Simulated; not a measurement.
# Nudged elastic band run: GeH5NS

input.yaml

```yaml
crystal:
  periodic: [false, false, false]
  atoms:
    - { symbol: Ge, position_ang: [-0.506069, 0.102751, 0.461759] }
    - { symbol: "N", position_ang: [1.32691, 0.001504, 0.584011] }
    - { symbol: S, position_ang: [-1.346413, 0.519071, -1.599515] }
    - { symbol: H, position_ang: [-1.009362, -0.692243, -2.100875] }
    - { symbol: H, position_ang: [-0.96979, 1.308589, 1.294322] }
    - { symbol: H, position_ang: [-1.047767, -1.241982, 0.980982] }
    - { symbol: H, position_ang: [1.73459, -0.821954, 0.143207] }
    - { symbol: H, position_ang: [1.817901, 0.824364, 0.236308] }
basis:
  gaussian: { orbitals: def2-SVP }
hamiltonian:
  xc: b3lyp
  dispersion: d4
neb:
  order_check: false
  images: 5
  f_tol: 0.03
  max_iterations: 60
  final_atoms:
    - { symbol: Ge, position_ang: [-1.0687693, 0.13236314, 0.38674986] }
    - { symbol: "N", position_ang: [1.00357455, -0.12607479, -0.26163386] }
    - { symbol: S, position_ang: [-2.05324848, 0.29216162, -1.43300327] }
    - { symbol: H, position_ang: [0.88164906, -0.09837116, -1.27986562] }
    - { symbol: H, position_ang: [-0.75495428, 1.34161396, 1.31374625] }
    - { symbol: H, position_ang: [-1.0786105, -1.14816217, 1.27008872] }
    - { symbol: H, position_ang: [1.43046086, -1.02067111, -0.00755307] }
    - { symbol: H, position_ang: [1.63989809, 0.62724052, 0.01166999] }
  initial_path:
    images:
      - { positions_ang: [[-0.506069, 0.102751, 0.461759], [1.32691, 0.001504, 0.584011], [-1.346413, 0.519071, -1.599515], [-1.009362, -0.692243, -2.100875], [-0.96979, 1.308589, 1.294322], [-1.047767, -1.241982, 0.980982], [1.73459, -0.821954, 0.143207], [1.817901, 0.824364, 0.236308]] }
      - { positions_ang: [[-0.68906112, 0.09229964, 0.47189043], [1.23900342, -0.02482826, 0.32612491], [-1.37157894, 0.38630181, -1.59560331], [-0.55590957, -0.4548222, -1.84046644], [-0.98223525, 1.30374271, 1.33286317], [-1.10064422, -1.21395558, 1.11607096], [1.67663314, -0.86665911, 0.0527297], [1.78379254, 0.77802099, 0.13658958]] }
      - { positions_ang: [[-0.87205324, 0.08184827, 0.48202187], [1.15109684, -0.05116051, 0.06823882], [-1.39674488, 0.25353261, -1.59169162], [-0.10245714, -0.21740139, -1.58005788], [-0.9946805, 1.29889641, 1.37140434], [-1.15352143, -1.18592916, 1.25115992], [1.61867627, -0.91136421, -0.03774761], [1.74968408, 0.73167798, 0.03687116]] }
      - { positions_ang: [[-1.05504536, 0.07139691, 0.4921533], [1.06319026, -0.07749277, -0.18964727], [-1.42191082, 0.12076342, -1.58777993], [0.35099528, 0.02001941, -1.31964932], [-1.00712575, 1.29405012, 1.40994551], [-1.20639865, -1.15790274, 1.38624888], [1.56071941, -0.95606932, -0.12822491], [1.71557562, 0.68533497, -0.06284726]] }
      - { positions_ang: [[-1.05962001, 0.09171899, 0.45701882], [1.04331836, -0.09368677, -0.2136428], [-1.63235671, 0.17789615, -1.53618771], [0.52787988, -0.01944412, -1.30638808], [-0.9230686, 1.30990473, 1.37787909], [-1.1638026, -1.15465589, 1.34752883], [1.51729989, -0.97760325, -0.08800096], [1.69034978, 0.66597015, -0.03800818]] }
      - { positions_ang: [[-1.06419466, 0.11204106, 0.42188434], [1.02344646, -0.10988078, -0.23763833], [-1.84280259, 0.23502889, -1.48459549], [0.70476447, -0.05890764, -1.29312685], [-0.83901144, 1.32575935, 1.34581267], [-1.12120655, -1.15140903, 1.30880877], [1.47388038, -0.99913718, -0.04777702], [1.66512393, 0.64660533, -0.0131691]] }
      - { positions_ang: [[-1.0687693, 0.13236314, 0.38674986], [1.00357455, -0.12607479, -0.26163386], [-2.05324848, 0.29216162, -1.43300327], [0.88164906, -0.09837116, -1.27986562], [-0.75495428, 1.34161396, 1.31374625], [-1.0786105, -1.14816217, 1.27008872], [1.43046086, -1.02067111, -0.00755307], [1.63989809, 0.62724052, 0.01166999]] }
```

Launched with:

```bash
$ dft run input.yaml --threads 2 --pin off --max-ram 3072MiB --backend cpu --events-out ev --progress --plain --runs-dir out
```

Output, in part (warnings, iteration lines, the closing report on the highest movable image, with atoms numbered from 0):

```
NEB end point (image 0): max|allowed force component| = 2.378e-3 eV/Å (the criterion of neb.relax_end_points is 1.000e-2)
NEB end point (image 6): max|allowed force component| = 2.477e-3 eV/Å (the criterion of neb.relax_end_points is 1.000e-2)
NEB iter   1: max|band force component| = 4.592e0 eV/Å  barrier→ = 1.2620 eV  barrier← = 0.9851 eV  Δτ_max = 0.1976 Å  (181 SCF iters)
NEB iter   2: max|band force component| = 1.815e0 eV/Å  barrier→ = 1.1368 eV  barrier← = 0.8599 eV  Δτ_max = 0.1981 Å  (139 SCF iters)
NEB iter   3: max|band force component| = 4.135e0 eV/Å  barrier→ = 1.0630 eV  barrier← = 0.7861 eV  Δτ_max = 0.1005 Å  (145 SCF iters)
NEB iter   4: max|band force component| = 1.383e0 eV/Å  barrier→ = 1.0870 eV  barrier← = 0.8101 eV  Δτ_max = 0.1992 Å  (136 SCF iters)
NEB iter   5: max|band force component| = 2.427e0 eV/Å  barrier→ = 1.0553 eV  barrier← = 0.7784 eV  Δτ_max = 0.0993 Å  (136 SCF iters)
NEB iter   6: max|band force component| = 1.028e0 eV/Å  barrier→ = 0.9314 eV  barrier← = 0.6544 eV  Δτ_max = 0.0966 Å  (131 SCF iters)
NEB iter   7: max|band force component| = 5.632e-1 eV/Å  barrier→ = 0.7919 eV  barrier← = 0.5150 eV  Δτ_max = 0.0482 Å  (128 SCF iters)
NEB iter   8: max|band force component| = 9.203e-1 eV/Å  barrier→ = 0.7616 eV  barrier← = 0.4847 eV  CI = image 4  Δτ_max = 0.2000 Å  (128 SCF iters)
NEB iter   9: max|band force component| = 9.032e-1 eV/Å  barrier→ = 1.0423 eV  barrier← = 0.7654 eV  CI = image 4  Δτ_max = 0.0859 Å  (139 SCF iters)
NEB iter  10: max|band force component| = 4.188e-1 eV/Å  barrier→ = 0.9836 eV  barrier← = 0.7067 eV  CI = image 4  Δτ_max = 0.0630 Å  (129 SCF iters)
NEB iter  11: max|band force component| = 1.467e-1 eV/Å  barrier→ = 0.9967 eV  barrier← = 0.7198 eV  CI = image 4  Δτ_max = 0.0130 Å  (125 SCF iters)
NEB iter  12: max|band force component| = 4.188e-2 eV/Å  barrier→ = 0.9949 eV  barrier← = 0.7180 eV  CI = image 4  Δτ_max = 0.1949 Å  (118 SCF iters)
NEB iter  13: max|band force component| = 5.444e-1 eV/Å  barrier→ = 0.9946 eV  barrier← = 0.7177 eV  CI = image 4  Δτ_max = 0.0995 Å  (126 SCF iters)
NEB iter  14: max|band force component| = 1.416e-1 eV/Å  barrier→ = 0.9946 eV  barrier← = 0.7177 eV  CI = image 4  Δτ_max = 0.0490 Å  (125 SCF iters)
NEB iter  15: max|band force component| = 3.342e-2 eV/Å  barrier→ = 0.9945 eV  barrier← = 0.7176 eV  CI = image 4  Δτ_max = 0.0347 Å  (118 SCF iters)
NEB iter  16: max|band force component| = 2.199e-2 eV/Å  barrier→ = 0.9945 eV  barrier← = 0.7176 eV  CI = image 4  Δτ_max = 0.0000 Å  (245 SCF iters)
Total energy: -68915.31554340 eV, -2532.5911337413 hartree
Atom 0 at    -0.856251     0.072977     0.484212 Å, force     0.002571    -0.001592    -0.005155 eV/Å
Atom 1 at     0.985296    -0.089656    -0.204414 Å, force    -0.007319     0.001020    -0.000844 eV/Å
Atom 2 at    -1.421719     0.160131    -1.610544 Å, force    -0.003944    -0.000251    -0.001780 eV/Å
Atom 3 at     0.215714    -0.000335    -1.333623 Å, force     0.001457     0.000197     0.003394 eV/Å
Atom 4 at    -0.894277     1.335773     1.374751 Å, force    -0.000147    -0.001285     0.001696 eV/Å
Atom 5 at    -1.130852    -1.189165     1.333368 Å, force    -0.000327     0.002769     0.001213 eV/Å
Atom 6 at     1.474043    -0.972431    -0.033137 Å, force     0.003966     0.001835     0.000114 eV/Å
Atom 7 at     1.628045     0.682806    -0.010413 Å, force     0.003743    -0.002693     0.001361 eV/Å
Dipole moment:     0.734928    -0.078060     0.573162 e Å
```

The forces met the threshold. A vibrational analysis at the climbing image gives one clearly imaginary mode, 1370i cm⁻¹: a first-order saddle point. The orbitals stay closed-shell, which can raise the energy where a bond breaks towards radicals; this wasn't checked here.

Final band (atoms are numbered from 1 in the order of the input):

```csv
image,path coordinate (Å),energy (eV),S3–H4 (Å),N2–H4 (Å)
0,0.00,0.00,1.35,3.63
1,0.66,0.03,1.35,3.26
2,1.32,0.11,1.35,2.71
3,1.99,0.33,1.37,2.12
4,2.65,0.99,1.67,1.37
5,3.17,0.40,2.32,1.05
6,3.69,0.28,2.96,1.03
```

Time of the run: 2.7 min on 2 threads of Arm Neoverse V1, with other jobs on the host, peak memory 0.19 GiB.
